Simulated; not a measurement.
Input:

Input:
```yaml
crystal:
  periodic: [false, false, false]
  atoms:
    - {symbol: Zr, position_ang: [0.21365065, -0.00007267, -0.05005740]}
    - {symbol: F, position_ang: [-0.74201059, 1.35210404, -1.03129778]}
    - {symbol: F, position_ang: [-0.20754787, -1.35178106, 1.25377510]}
basis:
  gaussian:
    orbitals: def2-TZVP
magnetization: {spin_polarized: true, initial_magnetization: 2}
correlation: {method: mp2, electrons: outside_noble_gas}
relax: {f_tol: 0.003, max_steps: 100}
```

Q: What final total energy does it print?

A: -246.19876 Eh (MP2/def2-TZVP). The basis has 102 functions.

The spin state was set by rule; other spins were not relaxed.
